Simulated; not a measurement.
All-electron atom: the seaborgium ion Sg+ in [Rn] 5f14 6d3 7s1.5 7p0.5 (fractional occupations, a model configuration). Calculated with a radial shooting solver on a logarithmic mesh with Libxc functionals: non-relativistic Kohn-Sham, LDA (Slater exchange, Perdew-Zunger correlation), spin-polarised, spherical densities, point nucleus; open shells are filled with parallel spins first (spin-orbit coupling, left out, can overturn this in heavy ions); relativity is left out, which matters for an element this heavy.

Radial electron density D(r) = 4 pi r^2 rho(r):

r (bohr),D(r) (e/bohr),spin D(r)
0.002839,47.91,0.000490
0.00391,72.53,0.000719
0.005428,101.8,0.000942
0.007534,127.3,0.00101
0.01038,138.4,0.000796
0.0144,133.4,0.000546
0.01999,131.3,0.00198
0.02754,157.7,0.00940
0.03822,197.0,0.0307
0.05306,194.3,0.0694
0.07307,177.8,0.0973
0.1014,201.8,0.0477
0.1408,176.2,-0.00909
0.1939,146.8,0.133
0.2692,153.3,0.110
0.3737,77.73,0.0429
0.5146,63.04,0.383
0.7144,54.23,0.0334
0.9918,25.10,0.405
1.366,13.52,1.66
1.896,5.592,1.84
2.632,1.969,1.16
3.625,0.8895,0.531
5.032,0.2513,0.144
6.985,0.02697,0.0169
9.619,0.0009195,0.000690

D(r) has 5 maxima, at r = 0.0108, 0.0441, 0.109, 0.243, 0.576 bohr, and minima at 0.0179, 0.0708, 0.185, 0.453 bohr, inside which lie 1.88, 11.37, 31.70, 61.94 electrons.

The calculation behind this took 0.3 s (wall time) on one thread (processor not recorded).
